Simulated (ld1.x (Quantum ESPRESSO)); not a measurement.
# Building the RRKJ potential for zinc (Zn) (LDA (PZ), fully relativistic).

Input for ld1.x (Quantum ESPRESSO) 7.5:

```
&input
   title='Zn', zed=30., rel=2, dft='PZ', iswitch=3,
   config='[Ar] 3d10 4s1.75 4p0', rel_dist='average',
   nld=3, rlderiv=2.85, eminld=-3.0, emaxld=5.0, deld=0.02
 /
 &inputp
   pseudotype=2, tm=.false., rho0=0.001, lloc=-2, rcloc=2.50,
   nlcc=.true., rcore=0.85,
   file_pseudopw='Zn.UPF', file_wfcaegen='ae.wfc', file_wfcncgen='nc.wfc', file_beta='beta', file_chi='chi'
 /
2
4S  1  0   1.75   0.00  1.40  1.40  0.0
4P  2  1   0.00   0.00  2.60  2.60  0.0
 &test
   configts(1)='4s1.75 4p0'
 /
```

Command:

```bash
ld1.x < Zn.in > Zn.out
```

Resulting log (shortened: banner, matrices, multipoles, cross overlaps and the repeated all-electron block are left out):

```
[... start of the log left out ...]
     ------------------------ End of All-electron run ------------------------

     --------------------- Generating NC pseudopotential ---------------------

      Generating local potential from pseudized AE potential:
      Matching radius rcloc =   2.5000
      Enforcing V''(0)=0 (lloc=-2)

      Local pseudo, rcloc= 2.519 Estimated cut-off energy=     4.92 Ry

      Computing core charge for nlcc:

       r > 0.86 : true rho core
       r < 0.86 : rho core = a sin(br)/r    a=  29.18  b=   2.85

      Integrated core pseudo-charge :  15.40

     Fully relativistic calculation: |psi|^2

     Wfc 4S LC norm =  0.99995880 SC norm =  0.00003934 missing  0.00000186

     Wfc 4P LC norm =  0.99998063 SC norm =  0.00001923 missing  0.00000014

     Wfc 4P LC norm =  0.99998124 SC norm =  0.00001521 missing  0.00000355
     Message from routine compute phi:
     negative determinant

      ld=   1.045604 f2ae  1.261785 faenor  0.091718
           0        1202        1201   99.365266234724274

 %%%%%%%%%%%%%%%%%%%%%%%%%%%%%%%%%%%%%%%%%%%%%%%%%%%%%%%%%%%%%%%%%%%%%%%%%%%%%%
     Error in routine compute_chi (1):
     n is too large
 %%%%%%%%%%%%%%%%%%%%%%%%%%%%%%%%%%%%%%%%%%%%%%%%%%%%%%%%%%%%%%%%%%%%%%%%%%%%%%

     stopping ...
```

The run stopped because the Bessel-function wave could not be built (negative determinant in compute_phi), and the routine for χ then failed on it.

The run took about 0.1 s on one core of a shared server CPU.
